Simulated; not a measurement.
Molecular dynamics of AlBrF$_{2}$H$_{2}$

Input file:

```yaml
crystal:
  periodic: [false, false, false]
  atoms:
    - { symbol: Al, position_ang: [-0.582026, -0.216895, 0.149204] }
    - { symbol: Br, position_ang: [1.970243, -0.295531, -0.278193] }
    - { symbol: F, position_ang: [-1.274898, -1.164645, -1.016103] }
    - { symbol: F, position_ang: [-0.791988, -0.556916, 1.754521] }
    - { symbol: H, position_ang: [1.014041, 0.898688, -0.374317] }
    - { symbol: H, position_ang: [-0.33527, 1.335399, -0.235112] }
basis:
  gaussian: { orbitals: def2-SVP }
hamiltonian:
  xc: r2scanh
md:
  timestep: 0.5
  n_steps: 200
  ensemble: nve
  temperature: 300.0
  initial_velocities: maxwell_boltzmann
  seed: 5876
```

Launched with:

```bash
$ dft run input.yaml --threads 2 --pin off --max-ram 3072MiB --backend cpu --events-out ev --progress --plain --runs-dir out
```

It starts at the highest image of a converged band, a first-order saddle point between two minima.

Output, in part (one step line in 3, the closing report, with atoms numbered from 0):

```
md step     0: t =     0.00 fs  T =   300.0 K  F+E_penalty+E_count = -82094.94745918 eV  E_kin = 0.155112 eV  conserved = -82094.79234718 eV  (25 SCF iters)
md step     3: t =     1.50 fs  T =   241.0 K  F+E_penalty+E_count = -82094.91675485 eV  E_kin = 0.124593 eV  conserved = -82094.79216149 eV  (26 SCF iters)
md step     6: t =     3.00 fs  T =   127.8 K  F+E_penalty+E_count = -82094.85771816 eV  E_kin = 0.066072 eV  conserved = -82094.79164609 eV  (27 SCF iters)
md step     9: t =     4.50 fs  T =    87.3 K  F+E_penalty+E_count = -82094.83665498 eV  E_kin = 0.045157 eV  conserved = -82094.79149768 eV  (23 SCF iters)
md step    12: t =     6.00 fs  T =   155.0 K  F+E_penalty+E_count = -82094.87206491 eV  E_kin = 0.080132 eV  conserved = -82094.79193273 eV  (26 SCF iters)
md step    15: t =     7.50 fs  T =   227.0 K  F+E_penalty+E_count = -82094.90968046 eV  E_kin = 0.117386 eV  conserved = -82094.79229406 eV  (25 SCF iters)
md step    18: t =     9.00 fs  T =   210.0 K  F+E_penalty+E_count = -82094.90078893 eV  E_kin = 0.108603 eV  conserved = -82094.79218547 eV  (25 SCF iters)
md step    21: t =    10.50 fs  T =   127.4 K  F+E_penalty+E_count = -82094.85766727 eV  E_kin = 0.065893 eV  conserved = -82094.79177473 eV  (25 SCF iters)
md step    24: t =    12.00 fs  T =    80.7 K  F+E_penalty+E_count = -82094.83326219 eV  E_kin = 0.041733 eV  conserved = -82094.79152939 eV  (22 SCF iters)
md step    27: t =    13.50 fs  T =   130.6 K  F+E_penalty+E_count = -82094.85922296 eV  E_kin = 0.067500 eV  conserved = -82094.79172246 eV  (26 SCF iters)
md step    30: t =    15.00 fs  T =   231.2 K  F+E_penalty+E_count = -82094.91157997 eV  E_kin = 0.119521 eV  conserved = -82094.79205906 eV  (25 SCF iters)
md step    33: t =    16.50 fs  T =   296.2 K  F+E_penalty+E_count = -82094.94534840 eV  E_kin = 0.153122 eV  conserved = -82094.79222685 eV  (26 SCF iters)
md step    36: t =    18.00 fs  T =   282.0 K  F+E_penalty+E_count = -82094.93791733 eV  E_kin = 0.145782 eV  conserved = -82094.79213541 eV  (26 SCF iters)
md step    39: t =    19.50 fs  T =   218.4 K  F+E_penalty+E_count = -82094.90473351 eV  E_kin = 0.112932 eV  conserved = -82094.79180104 eV  (26 SCF iters)
md step    42: t =    21.00 fs  T =   192.9 K  F+E_penalty+E_count = -82094.89137116 eV  E_kin = 0.099755 eV  conserved = -82094.79161591 eV  (26 SCF iters)
md step    45: t =    22.50 fs  T =   246.7 K  F+E_penalty+E_count = -82094.91957837 eV  E_kin = 0.127574 eV  conserved = -82094.79200459 eV  (26 SCF iters)
md step    48: t =    24.00 fs  T =   293.7 K  F+E_penalty+E_count = -82094.94417106 eV  E_kin = 0.151866 eV  conserved = -82094.79230509 eV  (26 SCF iters)
md step    51: t =    25.50 fs  T =   273.1 K  F+E_penalty+E_count = -82094.93313161 eV  E_kin = 0.141229 eV  conserved = -82094.79190296 eV  (26 SCF iters)
md step    54: t =    27.00 fs  T =   265.7 K  F+E_penalty+E_count = -82094.92920611 eV  E_kin = 0.137395 eV  conserved = -82094.79181119 eV  (26 SCF iters)
md step    57: t =    28.50 fs  T =   292.5 K  F+E_penalty+E_count = -82094.94334525 eV  E_kin = 0.151233 eV  conserved = -82094.79211270 eV  (26 SCF iters)
md step    60: t =    30.00 fs  T =   290.9 K  F+E_penalty+E_count = -82094.94240008 eV  E_kin = 0.150418 eV  conserved = -82094.79198171 eV  (26 SCF iters)
md step    63: t =    31.50 fs  T =   285.5 K  F+E_penalty+E_count = -82094.93931168 eV  E_kin = 0.147617 eV  conserved = -82094.79169470 eV  (26 SCF iters)
md step    66: t =    33.00 fs  T =   343.2 K  F+E_penalty+E_count = -82094.96918642 eV  E_kin = 0.177458 eV  conserved = -82094.79172811 eV  (25 SCF iters)
md step    69: t =    34.50 fs  T =   454.8 K  F+E_penalty+E_count = -82095.02731638 eV  E_kin = 0.235163 eV  conserved = -82094.79215374 eV  (26 SCF iters)
md step    72: t =    36.00 fs  T =   517.9 K  F+E_penalty+E_count = -82095.06027216 eV  E_kin = 0.267763 eV  conserved = -82094.79250943 eV  (26 SCF iters)
md step    75: t =    37.50 fs  T =   463.8 K  F+E_penalty+E_count = -82095.03180767 eV  E_kin = 0.239815 eV  conserved = -82094.79199276 eV  (26 SCF iters)
md step    78: t =    39.00 fs  T =   424.5 K  F+E_penalty+E_count = -82095.01077966 eV  E_kin = 0.219469 eV  conserved = -82094.79131033 eV  (25 SCF iters)
md step    81: t =    40.50 fs  T =   539.5 K  F+E_penalty+E_count = -82095.07102298 eV  E_kin = 0.278941 eV  conserved = -82094.79208184 eV  (25 SCF iters)
md step    84: t =    42.00 fs  T =   643.4 K  F+E_penalty+E_count = -82095.12536935 eV  E_kin = 0.332661 eV  conserved = -82094.79270833 eV  (25 SCF iters)
md step    87: t =    43.50 fs  T =   585.4 K  F+E_penalty+E_count = -82095.09490782 eV  E_kin = 0.302695 eV  conserved = -82094.79221275 eV  (26 SCF iters)
md step    90: t =    45.00 fs  T =   471.8 K  F+E_penalty+E_count = -82095.03552821 eV  E_kin = 0.243919 eV  conserved = -82094.79160950 eV  (26 SCF iters)
md step    93: t =    46.50 fs  T =   454.0 K  F+E_penalty+E_count = -82095.02630301 eV  E_kin = 0.234746 eV  conserved = -82094.79155711 eV  (26 SCF iters)
md step    96: t =    48.00 fs  T =   545.8 K  F+E_penalty+E_count = -82095.07425773 eV  E_kin = 0.282191 eV  conserved = -82094.79206701 eV  (26 SCF iters)
md step    99: t =    49.50 fs  T =   620.3 K  F+E_penalty+E_count = -82095.11319165 eV  E_kin = 0.320708 eV  conserved = -82094.79248371 eV  (26 SCF iters)
md step   102: t =    51.00 fs  T =   585.6 K  F+E_penalty+E_count = -82095.09482803 eV  E_kin = 0.302782 eV  conserved = -82094.79204608 eV  (40 SCF iters)
md step   105: t =    52.50 fs  T =   533.1 K  F+E_penalty+E_count = -82095.06748151 eV  E_kin = 0.275626 eV  conserved = -82094.79185507 eV  (40 SCF iters)
md step   108: t =    54.00 fs  T =   510.8 K  F+E_penalty+E_count = -82095.05627744 eV  E_kin = 0.264079 eV  conserved = -82094.79219856 eV  (41 SCF iters)
md step   111: t =    55.50 fs  T =   459.4 K  F+E_penalty+E_count = -82095.02951142 eV  E_kin = 0.237523 eV  conserved = -82094.79198876 eV  (40 SCF iters)
md step   114: t =    57.00 fs  T =   415.8 K  F+E_penalty+E_count = -82095.00678778 eV  E_kin = 0.214975 eV  conserved = -82094.79181301 eV  (31 SCF iters)
md step   117: t =    58.50 fs  T =   422.3 K  F+E_penalty+E_count = -82095.01026678 eV  E_kin = 0.218362 eV  conserved = -82094.79190454 eV  (31 SCF iters)
md step   120: t =    60.00 fs  T =   453.9 K  F+E_penalty+E_count = -82095.02685124 eV  E_kin = 0.234705 eV  conserved = -82094.79214633 eV  (32 SCF iters)
md step   123: t =    61.50 fs  T =   442.8 K  F+E_penalty+E_count = -82095.02131861 eV  E_kin = 0.228953 eV  conserved = -82094.79236601 eV  (40 SCF iters)
md step   126: t =    63.00 fs  T =   350.0 K  F+E_penalty+E_count = -82094.97282812 eV  E_kin = 0.180943 eV  conserved = -82094.79188545 eV  (39 SCF iters)
md step   129: t =    64.50 fs  T =   300.1 K  F+E_penalty+E_count = -82094.94652237 eV  E_kin = 0.155180 eV  conserved = -82094.79134241 eV  (39 SCF iters)
md step   132: t =    66.00 fs  T =   401.8 K  F+E_penalty+E_count = -82094.99988694 eV  E_kin = 0.207732 eV  conserved = -82094.79215511 eV  (41 SCF iters)
md step   135: t =    67.50 fs  T =   477.4 K  F+E_penalty+E_count = -82095.03949997 eV  E_kin = 0.246820 eV  conserved = -82094.79268012 eV  (41 SCF iters)
md step   138: t =    69.00 fs  T =   393.7 K  F+E_penalty+E_count = -82094.99573815 eV  E_kin = 0.203564 eV  conserved = -82094.79217394 eV  (31 SCF iters)
md step   141: t =    70.50 fs  T =   266.8 K  F+E_penalty+E_count = -82094.92944553 eV  E_kin = 0.137951 eV  conserved = -82094.79149403 eV  (24 SCF iters)
md step   144: t =    72.00 fs  T =   263.3 K  F+E_penalty+E_count = -82094.92769080 eV  E_kin = 0.136144 eV  conserved = -82094.79154642 eV  (24 SCF iters)
md step   147: t =    73.50 fs  T =   367.1 K  F+E_penalty+E_count = -82094.98217706 eV  E_kin = 0.189813 eV  conserved = -82094.79236424 eV  (43 SCF iters)
md step   150: t =    75.00 fs  T =   390.7 K  F+E_penalty+E_count = -82094.99457456 eV  E_kin = 0.201993 eV  conserved = -82094.79258107 eV  (41 SCF iters)
md step   153: t =    76.50 fs  T =   294.9 K  F+E_penalty+E_count = -82094.94418950 eV  E_kin = 0.152473 eV  conserved = -82094.79171686 eV  (43 SCF iters)
md step   156: t =    78.00 fs  T =   262.6 K  F+E_penalty+E_count = -82094.92750920 eV  E_kin = 0.135778 eV  conserved = -82094.79173128 eV  (26 SCF iters)
md step   159: t =    79.50 fs  T =   301.4 K  F+E_penalty+E_count = -82094.94808540 eV  E_kin = 0.155859 eV  conserved = -82094.79222673 eV  (26 SCF iters)
md step   162: t =    81.00 fs  T =   301.3 K  F+E_penalty+E_count = -82094.94778479 eV  E_kin = 0.155792 eV  conserved = -82094.79199290 eV  (26 SCF iters)
md step   165: t =    82.50 fs  T =   298.1 K  F+E_penalty+E_count = -82094.94589113 eV  E_kin = 0.154135 eV  conserved = -82094.79175610 eV  (26 SCF iters)
md step   168: t =    84.00 fs  T =   345.5 K  F+E_penalty+E_count = -82094.97059868 eV  E_kin = 0.178628 eV  conserved = -82094.79197085 eV  (26 SCF iters)
md step   171: t =    85.50 fs  T =   394.2 K  F+E_penalty+E_count = -82094.99619515 eV  E_kin = 0.203838 eV  conserved = -82094.79235670 eV  (26 SCF iters)
md step   174: t =    87.00 fs  T =   358.9 K  F+E_penalty+E_count = -82094.97784778 eV  E_kin = 0.185554 eV  conserved = -82094.79229357 eV  (34 SCF iters)
md step   177: t =    88.50 fs  T =   272.1 K  F+E_penalty+E_count = -82094.93226565 eV  E_kin = 0.140671 eV  conserved = -82094.79159434 eV  (34 SCF iters)
md step   180: t =    90.00 fs  T =   293.4 K  F+E_penalty+E_count = -82094.94338024 eV  E_kin = 0.151698 eV  conserved = -82094.79168241 eV  (33 SCF iters)
md step   183: t =    91.50 fs  T =   394.2 K  F+E_penalty+E_count = -82094.99644630 eV  E_kin = 0.203842 eV  conserved = -82094.79260462 eV  (34 SCF iters)
md step   186: t =    93.00 fs  T =   368.6 K  F+E_penalty+E_count = -82094.98304990 eV  E_kin = 0.190600 eV  conserved = -82094.79244981 eV  (31 SCF iters)
md step   189: t =    94.50 fs  T =   233.2 K  F+E_penalty+E_count = -82094.91229606 eV  E_kin = 0.120595 eV  conserved = -82094.79170140 eV  (35 SCF iters)
md step   192: t =    96.00 fs  T =   165.1 K  F+E_penalty+E_count = -82094.87675902 eV  E_kin = 0.085361 eV  conserved = -82094.79139786 eV  (24 SCF iters)
md step   195: t =    97.50 fs  T =   242.5 K  F+E_penalty+E_count = -82094.91719604 eV  E_kin = 0.125399 eV  conserved = -82094.79179684 eV  (35 SCF iters)
md step   198: t =    99.00 fs  T =   364.3 K  F+E_penalty+E_count = -82094.98086063 eV  E_kin = 0.188363 eV  conserved = -82094.79249785 eV  (34 SCF iters)
md step   200: t =   100.00 fs  T =   384.9 K  F+E_penalty+E_count = -82094.99158238 eV  E_kin = 0.198994 eV  conserved = -82094.79258800 eV  (27 SCF iters)
Total energy: -82094.99159317 eV, -3016.9352950650 hartree
Atom 0 at    -1.027631    -0.022090     0.213973 Å, force     0.168739    -0.023086    -1.116621 eV/Å
Atom 1 at     2.063964    -0.326312    -0.306430 Å, force    -0.418107    -0.528861     0.058390 eV/Å
Atom 2 at    -1.091271    -1.229041    -0.929101 Å, force    -0.174506     0.288036    -0.140122 eV/Å
Atom 3 at    -0.754712    -0.654284     1.685450 Å, force     0.088698    -0.148874     1.207943 eV/Å
Atom 4 at     2.426677     1.021192    -0.394111 Å, force     0.229111     0.659937    -0.037086 eV/Å
Atom 5 at    -1.412971     1.487368    -0.048634 Å, force     0.106067    -0.247151     0.027496 eV/Å
Dipole moment:     0.331368     0.551260    -0.113360 e Å
```

The run went to its last step. The conserved energy stayed within 0.17 meV per atom of its start (net change -0.04 meV per atom), so the integration is sound. A run of 0.1 ps of so small a system gives no equilibrium averages. The orbitals stay closed-shell, which can raise the energy where a bond breaks towards radicals; this wasn't checked here.

The step under study would form Al1–H6, Br2–H5 and break Al1–Br2, H5–H6. These pairs go: Al1–H6 1.62 → 1.58 Å, Br2–H5 1.53 → 1.40 Å, Al1–Br2 2.59 → 3.15 Å, H5–H6 1.43 → 3.88 Å. In the last frame they stand as after the step (other bonds may differ from the relaxed reactants and products). It ends as AlF2H + BrH. Pairs count as bonded within 1.25 times the sum of covalent radii (0.12 Å more for H–H).

Last frame:

```xyz
6
Properties=species:S:1:pos:R:3
Al -1.028 -0.022 0.214
Br 2.064 -0.326 -0.306
F -1.091 -1.229 -0.929
F -0.755 -0.654 1.685
H 2.427 1.021 -0.394
H -1.413 1.487 -0.049
```

The run took 3.5 min on 2 threads of AMD EPYC 9R45 96-Core Processor (Zen 5), with other jobs on the host, peak memory 0.22 GiB.
